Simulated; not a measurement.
One change: `C=C=[CH][GeH3]` becomes `C=C=CCF`.

PBE0-D4/def2-TZVP geometries, multiplicity 1. Each molecule was computed in one conformer, which needn't be the lowest.

Scalar relativity is left out up to krypton.

```json
{"property": "HOMO energy (ωB97M-V/def2-TZVPP) / eV", "`C=C=[CH][GeH3]`": "-9.60"}
{"property": "HOMO–LUMO gap (ωB97M-V/def2-TZVPP) / eV", "`C=C=[CH][GeH3]`": "11.67"}
{"property": "HOMO energy (B3LYP/def2-TZVPP) / eV", "`C=C=[CH][GeH3]`": "-7.21"}
{"property": "HOMO energy (PBE/def2-TZVPP) / eV", "`C=C=[CH][GeH3]`": "-6.31"}
{"property": "HOMO–LUMO gap (B3LYP/def2-TZVPP) / eV", "`C=C=[CH][GeH3]`": "6.98"}
{"property": "LUMO energy (PBE0/def2-TZVPP) / eV", "`C=C=[CH][GeH3]`": "-0.01"}
```

(1) Give the same properties after the change, and the shifts. (Best estimate.)

## Answers

(1) Computed: 
| property | `C=C=CCF` | shift |
| --- | --- | --- |
| HOMO energy (ωB97M-V/def2-TZVPP) / eV | -10.09 | -0.49 |
| HOMO–LUMO gap (ωB97M-V/def2-TZVPP) / eV | 12.15 | 0.48 |
| HOMO energy (B3LYP/def2-TZVPP) / eV | -7.65 | -0.44 |
| HOMO energy (PBE/def2-TZVPP) / eV | -6.67 | -0.36 |
| HOMO–LUMO gap (B3LYP/def2-TZVPP) / eV | 7.36 | 0.38 |
| LUMO energy (PBE0/def2-TZVPP) / eV | -0.04 | -0.03 |

B3LYP here is the variant with VWN-RPA as its local correlation; programs differ in this.

Positive LUMOs are unbound, so they and the gaps depend on the basis.

Wall times of runs on species here (10 atoms): PBE0-D4/def2-TZVPP single point (2 runs), 2 to 2.5 s each; B97M-V/def2-TZVPP single point, 7 s; wB97M-V/def2-TZVPP single point (2 runs), 8 to 9 s each; PBE0-D4/def2-TZVP relaxation (2 runs), 20 to 32 s each; PBE0-D4/def2-TZVP vibrational analysis, 1.7 min. They ran on 4 threads of Arm Neoverse V2 (where recorded). Some hosts were shared, so the times are rough. The program was a development build.
